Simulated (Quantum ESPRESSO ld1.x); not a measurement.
All-electron atom: Po27+ in [Kr] 4d10 4f11 (the NIST ground configuration). All-electron calculation, Dirac Kohn-Sham, BLYP, spin-unpolarised, spherical densities, point nucleus; open shells are shared between the two j in proportion to 2j + 1. Program: ld1.x of Quantum ESPRESSO 7.5.

Normalised radial functions P(r) = r R(r) (large component), r in bohr:

r,3d5/2,4f5/2
0.002291,0.0004,0.0000
0.002936,0.0009,0.0000
0.003732,0.0017,0.0000
0.004782,0.0035,0.0000
0.00608,0.0067,0.0000
0.007791,0.0133,0.0001
0.009984,0.0261,0.0003
0.01269,0.0490,0.0006
0.01626,0.0924,0.0015
0.02068,0.1664,0.0034
0.02649,0.2962,0.0079
0.03368,0.4980,0.0173
0.04316,0.8107,0.0380
0.05531,1.2396,0.0802
0.07031,1.7362,0.1574
0.0901,2.2379,0.2973
0.1145,2.5581,0.5124
0.1468,2.5476,0.8235
0.1866,2.1443,1.1782
0.2391,1.4505,1.5103
0.3064,0.7537,1.6782
0.3895,0.2941,1.5882
0.4992,0.0754,1.2436
0.6346,0.0127,0.7879
0.8132,0.0011,0.3675
1.034,0.0000,0.1223
1.325,0.0000,0.0243

3d5/2: eigenvalue -3423.4 eV, 0 radial nodes, <r> = 0.157 bohr, 90 % of the charge inside 0.242 bohr. 4f5/2: eigenvalue -921.77 eV, 0 radial nodes, <r> = 0.388 bohr, 90 % of the charge inside 0.596 bohr.

Run time: the calculation behind this took 1.1 s (wall time) on one thread (processor not recorded).
